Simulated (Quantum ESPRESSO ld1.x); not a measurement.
Species: Am VI. Configuration: [Rn] 5f4.

All-electron calculation, scalar-relativistic Kohn-Sham, LDA (Slater exchange, VWN5 correlation), spin-polarised, spherical densities, point nucleus; open shells are filled with parallel spins first. Program: ld1.x of Quantum ESPRESSO 7.5.

Energy parts (eV):
total: -826430.6
kinetic: 987428.9
electron-nucleus: -2101242.5
Hartree: 300539.4
exchange-correlation: -13156.4

Orbitals (lengths in bohr, moments of r in powers of bohr; r(90%) holds 90 % of the orbital's charge):
orbital  occ.  eigenvalue (eV)  r(90%)   <1/r>
1s up       1          -125632  0.0242   130.6
1s down     1          -125632  0.0242   130.6
2s up       1         -23833.8  0.0854   30.77
2s down     1         -23833.8  0.0854   30.77
2p up       3         -19567.6  0.0840   25.16
2p down     3         -19567.6  0.0840   25.16
3s up       1         -6127.06   0.207   11.30
3s down     1         -6126.55   0.207   11.30
3p up       3         -4953.14   0.218   9.734
3p down     3         -4952.62   0.218   9.734
3d up       5         -3988.78   0.206   8.998
3d down     5         -3988.35   0.206   8.998
4s up       1         -1636.45   0.435   4.942
4s down     1         -1636.07   0.435   4.941
4p up       3         -1253.70   0.475   4.303
4p down     3         -1253.35   0.475   4.303
4d up       5         -887.578   0.503   3.887
4d down     5         -887.192   0.503   3.887
4f up       7         -505.720   0.515   3.549
4f down     7         -505.179   0.515   3.549
5s up       1         -417.920   0.881   2.259
5s down     1         -416.220   0.879   2.263
5p up       3         -297.103    1.00   1.939
5p down     3         -294.980   0.999   1.944
5d up       5         -174.877    1.18   1.625
5d down     5         -172.405    1.18   1.629
5f up       4         -62.3962    1.75   1.146
5f down     0         -59.9314    1.77   1.139
6s up       1         -109.189    1.86   1.004
6s down     1         -106.964    1.88  0.9965
6p up       3         -77.3432    2.24  0.8231
6p down     3         -75.6684    2.26  0.8135

The highest occupied level is 5f up at -62.396 eV. Summed over all electrons, <r^2> = 43.05 bohr^2, which gives a Langevin (diamagnetic) susceptibility term of -34.1 x 10^-6 cm^3/mol. The density falls to 0.001 e/bohr^3 at r = 3.19 bohr. Spin moment in Bohr magnetons: 4.

The run behind this took 1.1 s on one thread (processor not recorded).
